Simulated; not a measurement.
The numbers below are computed, except where a source is named.
Q: Species: Rf III. Configuration: [Rn] 5f14 7s2 (the NIST ground configuration). Level of theory: Dirac Kohn-Sham, PBE, spin-unpolarised, spherical densities, point nucleus (a radial shooting solver on a logarithmic mesh with Libxc functionals). Some entries of the table are withheld. Estimate them.

orbital,occ.,eigenvalue (hartree),<r> (bohr)
1s1/2,2,-5799.180,0.01119
2s1/2,2,-1138.222,0.04609
2p1/2,2,(1),0.03659
2p3/2,4,(2),0.04864
3s1/2,2,-298.5452,0.1211
3p1/2,2,-281.6863,0.1129
3p3/2,4,-218.6850,0.1344
3d3/2,4,-193.8095,0.1151
3d5/2,6,-182.1465,0.1211
4s1/2,2,-81.83672,0.2607
4p1/2,2,-74.02457,(3)
4p3/2,4,-56.62251,(4)
4d3/2,4,-44.80687,0.2904
4d5/2,6,-41.80650,0.3016
4f5/2,6,-26.24137,0.2827
4f7/2,8,-25.38891,0.2880
5s1/2,2,-19.89668,0.5250
5p1/2,2,-16.61505,(5)
5p3/2,4,-11.95429,(6)
5d3/2,4,-7.28258,0.6733
5d5/2,6,-6.60462,0.7010
6s1/2,2,-3.52082,1.139
6p1/2,2,-2.50322,1.254
6p3/2,4,-1.73687,1.515
5f5/2,6,-1.37674,0.9248
5f7/2,8,-1.26675,0.9533
7s1/2,2,-0.74696,2.829

A: 
(1) 2p1/2 eigenvalue (hartree): -1100.609
(2) 2p3/2 eigenvalue (hartree): -835.6269
(3) 4p1/2 <r> (bohr): 0.2574
(4) 4p3/2 <r> (bohr): 0.2977
(5) 5p1/2 <r> (bohr): 0.5390
(6) 5p3/2 <r> (bohr): 0.6225

Timing: the calculation behind this took 0.22 s of wall time on one thread (processor not recorded).
